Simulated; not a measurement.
Ionisation ladder of tellurium, from Te10+ to Te17+. Each ion is in the ground configuration listed by NIST, and IE = E(next ion) - E(this ion). Method: Dirac Kohn-Sham, PBE, spin-unpolarised, spherical densities, point nucleus; open shells are shared between the two j in proportion to 2j + 1; computed with a radial shooting solver on a logarithmic mesh with Libxc functionals.

species      configuration  E (hartree)  IE, Delta-SCF (eV)  -e(HOMO) (eV)   HOMO  <r> HOMO (bohr)  IE, NIST (eV)    kind  error (eV)
Te10+             [Kr] 4d6  -6765.28237              219.32         206.00  4d5/2            0.866            215  theory        +4.3
Te11+             [Kr] 4d5  -6757.22238              244.98         231.25  4d5/2            0.849            245  theory        0.0
Te12+             [Kr] 4d4  -6748.21959              271.36         257.23  4d5/2            0.833            272  theory        -0.6
Te13+             [Kr] 4d3  -6738.24736              298.44         283.93  4d5/2            0.818            299  theory        -0.6
Te14+             [Kr] 4d2  -6727.28002              326.19         311.31  4d5/2            0.804            328  theory        -1.8
Te15+             [Kr] 4d1  -6715.29276              354.59         339.36  4d5/2            0.790            354  theory        +0.6
Te16+                 [Kr]  -6702.26166              466.94         447.44  4p3/2            0.741            461  theory        +5.9
Te17+    [Ar] 3d10 4s2 4p5  -6685.10192              497.82         478.00  4p3/2            0.733            491  theory        +6.8

Reference values: NIST Atomic Spectra Database (exp. = measured, semi-emp. = semi-empirical, theory = theoretical value adopted there). The ionisation energy per charge of the ion left behind rises most, in proportion, at Te16+ ([Kr]), from 22.162 to 27.467 eV. Spin polarisation and multiplet splitting are left out, so open shells lie too high by an amount that depends on their filling. Sharing an open shell by 2j + 1 raises it above the true ground level by a part of the spin-orbit splitting, which enters the differences from NIST.

Beside tabulated values, note that spin-unpolarised runs miss the spin-polarisation part of the exchange energy of open shells.

Cost: 9 timed runs behind this took 0.08 to 2.3 s of wall time each (median 0.09 s), on one thread (processor not recorded).
